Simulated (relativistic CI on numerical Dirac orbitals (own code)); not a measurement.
## Og⁸¹⁺: q coefficients and field-shift factors

Calculated at this level of theory: Dirac-Coulomb-Breit CI, separate exchange-only KLI orbitals for each configuration, derivatives by finite differences, unscaled Slater integrals, QED left out (own radial code, finite nucleus).

Configuration list (outside the closed core [Ar] 3d10): 4s2 4p6 4d, 4s2 4p6 4f, 4s2 4p5 4d2, 4s2 4p4 4d3, 4s2 4p5 4d 4f, 4s 4p6 4d2, 4s2 4p5 4f2, 4s 4p6 4d 4f. Levels of other configurations are missing.

With x = (α/α₀)² − 1 an excitation energy changes as ω = ω₀ + qx; K = 2q/ω₀ is the relative enhancement. Terms are leading LS components, so labels can repeat. The field-shift factor is F = δν/δ⟨r²⟩ for the transition from the lowest level.

Lowest level 4s2 4p6 4d 2D_3/2.

| Level | ω₀ (cm⁻¹) | q (cm⁻¹) | K | F (GHz/fm²) |
| --- | --- | --- | --- | --- |
| 4s2 4p6 4d 2D_5/2 | 1709466 | 1.807e+06 | 2.11 | 805 |
| 4s2 4p5 4d2 4D°_3/2 | 2683210 | 264300 | 0.197 | 988 |
| 4s2 4p5 4d2 4D°_1/2 | 2729003 | 284200 | 0.208 | 1010 |
| 4s2 4p5 4d2 4F°_5/2 | 2745489 | 268800 | 0.196 | 989 |
| 4s2 4p5 4d2 2G°_7/2 | 2754752 | 260100 | 0.189 | 971 |
| 4s2 4p5 4d2 2P°_3/2 | 2898658 | 279600 | 0.193 | 1010 |
| 4s2 4p5 4d2 4D°_5/2 | 4339650 | 2.061e+06 | 0.95 | 1800 |
| 4s2 4p5 4d2 4G°_9/2 | 4384501 | 2.06e+06 | 0.94 | 1780 |
| 4s2 4p5 4d2 4F°_7/2 | 4404781 | 2.066e+06 | 0.938 | 1800 |
| 4s2 4p5 4d2 4D°_3/2 | 4439846 | 2.071e+06 | 0.933 | 1820 |
| 4s2 4p5 4d2 4P°_5/2 | 4443055 | 2.067e+06 | 0.931 | 1810 |
| 4s2 4p5 4d2 2H°_11/2 | 4454568 | 2.056e+06 | 0.923 | 1780 |
| 4s2 4p5 4d2 2G°_7/2 | 4464617 | 2.06e+06 | 0.923 | 1810 |
| 4s2 4p5 4d2 2S°_1/2 | 4500523 | 2.067e+06 | 0.919 | 1820 |
| 4s2 4p5 4d2 2G°_7/2 | 4542999 | 2.066e+06 | 0.91 | 1830 |
| 4s2 4p5 4d2 4D°_5/2 | 4544611 | 2.062e+06 | 0.907 | 1820 |
| 4s2 4p5 4d2 4S°_3/2 | 4571398 | 2.073e+06 | 0.907 | 1840 |
| 4s2 4p5 4d2 2G°_9/2 | 4580083 | 2.062e+06 | 0.9 | 1830 |
| 4s2 4p6 4f 2F°_5/2 | 4607736 | 1.941e+06 | 0.843 | 1830 |
| 4s2 4p5 4d2 2D°_3/2 | 4788846 | 2.107e+06 | 0.88 | 1740 |
| 4s2 4p5 4d2 2P°_1/2 | 4855281 | 2.08e+06 | 0.857 | 1790 |
| 4s2 4p6 4f 2F°_5/2 | 5087299 | 1.942e+06 | 0.763 | 1870 |
| 4s2 4p6 4f 2F°_7/2 | 5395107 | 2.362e+06 | 0.876 | 2140 |

At this charge energies of transitions that change n are usually good to better than 1 %, and those within a shell (Δn = 0) to a few per cent.
